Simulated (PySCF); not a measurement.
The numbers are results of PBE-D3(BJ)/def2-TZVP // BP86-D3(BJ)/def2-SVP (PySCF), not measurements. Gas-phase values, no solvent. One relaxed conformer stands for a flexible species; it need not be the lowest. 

Reference species: [Ti(OCH3)2(SH)2] (neutral, multiplicity 1).

The HOMO–LUMO gap is 3.01 eV and the charge on the central atom (Mulliken) comes out as 1.06 e.

Changed species: [Ti(OCH3)4] (0 of 4 OCH3 replaced by SH; the reference has 2 of 4 OCH3 replaced by SH).

**Question.** What does the change do to the HOMO–LUMO gap and charge on the central atom (Mulliken)?

**Answer.** the HOMO–LUMO gap goes up by 1.23 eV, to 4.24 eV; the charge on the central atom (Mulliken) increases by 0.28 e, to 1.34 e.
